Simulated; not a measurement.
The structure below was handed to an optimiser as a first guess. F2H4OSi2 (intended: SMILES F[SiH2]O[SiH2]F), positions of Si2 and F5 exchanged.

```xyz
9

F      2.8842    -0.5538     0.1432
Si    -1.8261    -0.2768     1.2425
O      0.2210    -0.9460    -0.5367
Si    -1.3281    -0.2144    -0.3687
F      1.3343     0.1004     0.2554
H      0.9813     0.2379     1.6778
H      1.3327     1.4247    -0.3872
H     -1.3037     1.1824    -0.8344
H     -2.2956    -0.9545    -1.1919
```
Charge 0, spin multiplicity 1.

**Question.** Describe the outcome of relaxing it with B3LYP (VWN5)/def2-TZVP, restricted as run.

**Answer.** After 41 energy evaluations the energy has fallen by 2308.9 kJ/mol and it ends as a complex of FH3OSi2 + FH (closest contact F5···H7 1.8 Å), SMILES F.F[Si@@H]1O[SiH2]1. Against the start: Newly counted as bonds: F1–H7 (2.57 → 0.93 Å), Si2–O3 (2.79 → 1.67 Å), Si2–F5 (3.33 → 1.62 Å), Si2–H6 (2.89 → 1.47 Å). The end point (C1): not proven a minimum (small imaginary modes left: 12i cm⁻¹).

Final geometry:
```xyz
9

F      3.8364     0.5574     0.1071
Si    -0.3165    -0.0698     0.7978
O     -0.6157    -1.1985    -0.3926
Si    -1.8123    -0.0414    -0.8090
F      1.1269     0.6418     0.6532
H     -0.3496    -0.5706     2.1817
H      2.9227     0.6112     0.2722
H     -1.5924     0.6083    -2.1174
H     -3.1994    -0.5384    -0.6929
```

Another start of this set ends 362.1 kJ/mol lower at this level (the intended structure, SMILES F[SiH2]O[SiH2]F). Distances between the pieces and their soft modes are only loosely converged. Bonds are judged by distance (1.2 times the sum of covalent radii, 1.32 for bridging hydrogen, 1.5 where pieces are held stiffly; atoms across a flat four-ring of two O, N, S or halogen bridges, and doubly bridged s-block atoms, are not joined).
